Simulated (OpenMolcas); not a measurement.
**Lines of Tm3+: computed and rescaled rates**

* Program: OpenMolcas 26.06
* Method: CASSCF
* Basis: ANO-RCC-VTZP [8s7p5d3f2g1h]
* Scalar Hamiltonian: X2C, point nucleus
* Active space: 12 electrons in 7 orbitals (4f)
* State averaging: 2S+1 = 3 even, 21 roots (18 in the spin-orbit step); 2S+1 = 1 even, 9 roots kept (CI in the orbitals of an earlier block)
* Spin-orbit coupling: RASSI with atomic mean-field integrals over the reference wave functions, term energies averaged over their components

Rates come from the transition moments of the reference wave functions (E1 and E2 in the length form). At fixed line strength A goes as λ^-3 for E1 and M1 and as λ^-5 for E2, so a rate at the computed wavelength can be rescaled to the measured one. Measured vacuum wavelengths follow from level energies in the list in Tchang-Brillet, Wyart, Meftah and Ait Mammar, Atoms 6, 52 (2018). Branching counts decays inside the model space alone, at computed energies, and the table is only a selection of the M1 lines, drawn from those between levels with measured partners.

```tsv
Upper	Lower	Type	λ computed (nm)	λ measured (nm)	Miss in energy %	A computed (s-1)	A rescaled (s-1)	Branching %
4f12 1G4 [58 %]	4f12 3H5	M1	733.2	771.8	+5.3	2.39e+01		74.5
4f12 3H5	4f12 3H6	M1	1244	1217	-2.1	1.39e+01	1.48e+01	99.9
4f12 1G4 [58 %]	4f12 3H4 [59 %]	M1	1157	1159	+0.2	6.34e+00		19.8
4f12 3H4 [59 %]	4f12 3H5	M1	2001	2309	+15.4	2.38e+00	1.55e+00	38.5
4f12 3F2	4f12 3F3	M1	2487	14720	+492.0	2.35e+00	1.13e-02	100.0
4f12 1G4 [58 %]	4f12 3F3	M1	1779	1478	-16.9	4.59e-01		1.4
4f12 3F3	4f12 3H4 [59 %]	M1	3309	5367	+62.2	2.47e-01		2.0
```

Spin-changing lines and M1 lines between different terms are not rescaled, since their strength hangs on the term gaps too.

The largest correction is for 4f12 3F2 → 4f12 3F3 (M1): 2.35e+00 × (2487 / 14720)^3 = 1.13e-02 s-1, a factor of 0.00482.

A closer look at single computed levels and their measured partners. Energies are in cm-1, and the miss is computed minus measured.

```tsv
Level	Measured	Computed	Miss	Term weight %	Paired by	Pair
4f12 3H4	12547	13039	+492	59	name (listed term from a fit)	firm
4f12 3F3	14410	16060	+1650	100	name (listed term from a fit)	firm
4f12 3F2	15090	20081	+4991	100	name (listed term from a fit)	firm
```

"Name" means that the configuration has one term of that name, and list and calculation one level of it with that J. These measured values were read from a digital text, not a scan. The spin-orbit step lacks a higher 1D term of 4f12, which would mix with 4f12 3F2 and lower it. The pairing is firm, so the calculation misses by these amounts.

These are rates of the free ion; in crystals, glasses and complexes forced electric-dipole and non-radiative decay shorten such lifetimes by orders of magnitude. No measured rate stands beside these. Rescaling mends the energy factor alone: line strengths can still be far off where a level mixes with configurations outside the active space, and weak or spin-changing lines hang on small mixing coefficients that depend on the term gaps too, so rescaling need not improve them.

Some high roots are left out of the spin-orbit mixing, which shifts the levels that they would mix with. Terms from blocks run as CI alone lack orbitals of their own. Computed and measured levels are paired by configuration, term and J, however far they differ. A level stays unpaired where the measured list used here lacks it, where its name finds no single partner or where under 55 % of it is one term. A level without a partner can miss by more than the paired ones, and the real levels can be mixed otherwise than the computed ones. Only configurations of the active space appear.

The term weight is that of the spin-free term in the level, not the purity of its configuration. A share in square brackets marks a mixed level and gives the weight of the term that names it.

Run time: the OpenMolcas run behind this needed 11 s on one thread of AMD EPYC 9R14 (Zen 4). Launch command: `OMP_NUM_THREADS=1 MOLCAS_MEM=2252 MOLCAS_PROJECT=a pymolcas a.inp > a.log`. The host was shared, so the time is rough.
